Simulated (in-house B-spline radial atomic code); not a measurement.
Checks on a self-consistent run for Db⁺, [Rn] 5f14 6d2 7s1 11g1. Method: Dirac-Hartree-Fock, average of configuration, Fermi nucleus of rms radius 5.95995 fm. Calculated with an all-electron radial atomic-structure program (B-spline basis).

| orbital | q | ε (Eh) | <1/r> | <r²> | small-component weight |
| --- | --- | --- | --- | --- | --- |
| 1s1/2 | 2 | -5955.46370 | 159.104 | 0.000175785 | 0.17484 |
| 2s1/2 | 2 | -1181.90656 | 41.6488 | 0.00252673 | 0.042428 |
| 2p1/2 | 2 | -1144.92451 | 41.7861 | 0.00167869 | 0.042775 |
| 2p3/2 | 4 | -866.44773 | 26.5992 | 0.00282785 | 0.03383 |
| 3s1/2 | 2 | -314.68215 | 14.8415 | 0.0165011 | 0.014826 |
| 3p1/2 | 2 | -297.54699 | 14.7818 | 0.0145969 | 0.014831 |
| 3p3/2 | 4 | -230.68478 | 10.7554 | 0.0205576 | 0.012208 |
| 3d3/2 | 4 | -204.44716 | 10.6361 | 0.0152053 | 0.012064 |
| 3d5/2 | 6 | -192.21762 | 9.95337 | 0.0167473 | 0.011468 |
| 4s1/2 | 2 | -88.66513 | 6.33664 | 0.0746951 | 0.0056267 |
| 4p1/2 | 2 | -80.53884 | 6.23536 | 0.0732537 | 0.0055357 |
| 4p3/2 | 4 | -61.80163 | 4.8945 | 0.0974151 | 0.0045835 |
| 4d3/2 | 4 | -49.14665 | 4.71639 | 0.0938714 | 0.0043435 |
| 4d5/2 | 6 | -45.91111 | 4.47447 | 0.101086 | 0.0041205 |
| 5s1/2 | 2 | -22.44689 | 2.86534 | 0.302307 | 0.0019725 |
| 5p1/2 | 2 | -18.91833 | 2.75397 | 0.319438 | 0.0018663 |
| 5p3/2 | 4 | -13.90950 | 2.24811 | 0.422474 | 0.0015005 |
| 4f5/2 | 6 | -29.26499 | 4.2382 | 0.0890769 | 0.0037519 |
| 4f7/2 | 8 | -28.35169 | 4.14792 | 0.0923102 | 0.0036593 |
| 5d3/2 | 4 | -8.70229 | 2.02898 | 0.499877 | 0.0012653 |
| 5d5/2 | 6 | -7.95061 | 1.9305 | 0.541006 | 0.0011804 |
| 6s1/2 | 2 | -4.23111 | 1.21545 | 1.4165 | 0.00051042 |
| 6p1/2 | 2 | -3.01060 | 1.10727 | 1.68053 | 0.00043456 |
| 6p3/2 | 4 | -2.08463 | 0.87891 | 2.44848 | 0.00029345 |
| 5f5/2 | 6 | -1.95103 | 1.49064 | 0.912015 | 0.00074543 |
| 5f7/2 | 8 | -1.82017 | 1.44774 | 0.96729 | 0.00070951 |
| 6d3/2 | 0.8 | -0.85115 | 0.610755 | 5.03539 | 0.00014043 |
| 6d5/2 | 1.2 | -0.81221 | 0.574829 | 5.56449 | 0.00012354 |
| 7s1/2 | 1 | -0.83590 | 0.443519 | 9.06708 | 7.7671e-05 |
| 11g7/2 | 0.44444 | -0.01654 | 0.0165692 | 8245.7 | 4.4227e-07 |
| 11g9/2 | 0.55556 | -0.01654 | 0.0165707 | 8245.23 | 4.4236e-07 |

Electron-electron repulsion V_ee = 13816.1726 hartree.

(1) What total energy follows from the eigenvalues?

(2) Does the Dirac virial theorem hold?

(3) What diamagnetic shielding (Lamb formula) and susceptibility (Langevin formula) do the radii give?

## Answers

(1) The eigenvalues count the repulsion twice, so E = Σqε - V_ee = -25881.222 - 13816.173 = -39697.395 hartree; the run printed -39697.395.

(2) For a point nucleus E = -2c²Σq·w, with w the small-component weight. Here Σq·w = 1.0545 and c = 137.0360, so the ratio E/(-2c²Σq·w) is 1.002320; the finite nucleus accounts for the departure from 1.

(3) σ = (α²/3)Σq<1/r> = 1015.31/(3·137.036²) = 18022 ppm, and χ = -0.79199×10⁻⁶·Σq<r²> = -6578×10⁻⁶ cm³/mol with Σq<r²> = 8305.9 bohr². Both are non-relativistic formulas without the paramagnetism of open shells; for so heavy an element the full relativistic shielding is larger by tens of per cent and can be twice as large.

Cost: the calculation behind this took 7.2 s of wall time on one thread (processor not recorded).
